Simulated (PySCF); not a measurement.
C2H5Zn (SMILES C[CH2][Zn]), doublet, at a GFN2-xTB geometry (such geometries of metal compounds can be far from the true shape) (the spin is typed, not shown lowest).

The PySCF input:
```python
from pyscf import gto, scf, dft

mol = gto.M(
    atom='''
Zn    0.44032735    0.70016093    0.50050119
C    -0.02634732   -1.21256902   -0.53898933
C    -1.41647195   -1.15377456   -1.13236481
H     0.05574648   -2.01250868    0.19634804
H     0.72754669   -1.35642125   -1.31249709
H    -1.50226420   -0.34818435   -1.86207090
H    -2.17096995   -1.00124970   -0.36017584
H    -1.66296377   -2.08840244   -1.64851511
''',
    basis='pc-1',
    spin=1,
    verbose=4,
)

mf = dft.UKS(mol)
mf.xc = 'm062x'
mf = mf.density_fit(auxbasis='def2-universal-jkfit')
mf.kernel()
```

**Question.** What is the computed nuclear repulsion energy (DF-M062X/pc-1 (PySCF))?

**Answer.** 135.6837 Eh

**Question.** Estimate the Mulliken (on the basis functions themselves) charges in atom order that DF-M062X/pc-1 returns for this input.

**Answer.** Zn1 0.26, C2 -0.55, C3 -0.27, H4 0.12, H5 0.12, H6 0.11, H7 0.11, H8 0.11

**Question.** Predict the dipole moment from DF-M062X/pc-1.

**Answer.** 0.42 D

**Question.** Estimate the total energy that DF-M062X/pc-1 returns for this input.

**Answer.** -1858.4019 Eh

**Question.** Give the <S^2> at the level DF-M062X/pc-1.

**Answer.** 0.760

**Question.** What HOMO energy does DF-M062X/pc-1 give?

**Answer.** -5.89 eV

These values belong to the state on which the SCF converged, which isn't shown to be the lowest.

**Question.** Roughly what does it cost on one core?

**Answer.** about 20 core-seconds (a rough figure).
